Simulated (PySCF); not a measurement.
**What settings do to a single point of Lu(CN)3**

The sound run of Lu(CN)3 (singlet in the valence; each metal's 4f electrons, 14 of them, lie in its core potential, out of spins and levels) uses PySCF 2.14.0, RKS PBE0, Lu lcecp-1-SVP with ECP60, C def2-SVP, N def2-SVP; non-relativistic Hamiltonian with scalar-relativistic core potentials where named; density fitting; no spin-orbit coupling, grid (50, 194), threshold 1e-8 Eh and 55 cycles, at the relaxed geometry:

```xyz
7

Lu    0.0000    0.0000    0.0000
C     2.2911    0.0000    0.0000
N     3.4570    0.0000    0.0000
C    -1.1455    1.9841    0.0000
N    -1.7285    2.9939    0.0000
C    -1.1455   -1.9841    0.0000
N    -1.7285   -2.9939    0.0000
```

There Lu1 has a Mulliken charge of 1.34 e and the dipole about the centre of mass is 0.00 D. Each run below changes one thing and starts from free metal ions and neutral atoms unless it says otherwise; with 55 cycles, smearing, a level shift and second-order steps follow where DIIS fails, and their cycles count. Energy shifts count from the sound run. On f atoms grids over 110 angular points are at least (60, 302).

| change | outcome | cycles | energy shift (eV) | largest force component (eV/Å) | charge on Lu1 (e) | dipole about the centre of mass (D) |
| --- | --- | --- | --- | --- | --- | --- |
| threshold 1e-06 | converged | 7 | 0.0000 | 0.01 | 1.34 | 0.00 |
| grid (99, 590) | converged | 8 | -0.0002 | 0.00 | 1.34 | 0.00 |

(1) One further run converged with energy shift (eV) 0.78, largest force component (eV/Å) 5.92, charge on Lu1 (e) 1.43, dipole about the centre of mass (D) 0.00. Which change was it?
A. C2 put 0.8 Å from Lu1, limit 81 cycles
B. all coordinates × 1.05
C. cycle limit 5

(2) And the other changes listed?

Unsound on purpose, so not properties of the compound: C2 put 0.8 Å from Lu1, limit 81 cycles.

Forces carry noise of the integration grid, about 0.01 to 0.03 eV/Å.

An lcecp potential fixes the number of 4f electrons, so in runs with it no electron can move into or out of that shell.

## Answers

(1) B.

(2) 
| change | outcome | cycles | energy shift (eV) | largest force component (eV/Å) | charge on Lu1 (e) | dipole about the centre of mass (D) |
| --- | --- | --- | --- | --- | --- | --- |
| cycle limit 5 | not converged | 5 | – | – | – | – |
| C2 put 0.8 Å from Lu1, limit 81 cycles | converged | 18 | 135.13 | 596.52 | 2.07 | 3.77 |

Cost: 7 timed runs behind this (inputs of 7 atoms; 1 unconverged or failed) lasted 2 to 47 s of wall time each (median 10 s), on 2 threads of Intel Xeon Platinum 8259CL (Skylake/Cascade Lake). The hosts were shared, so the times are rough.
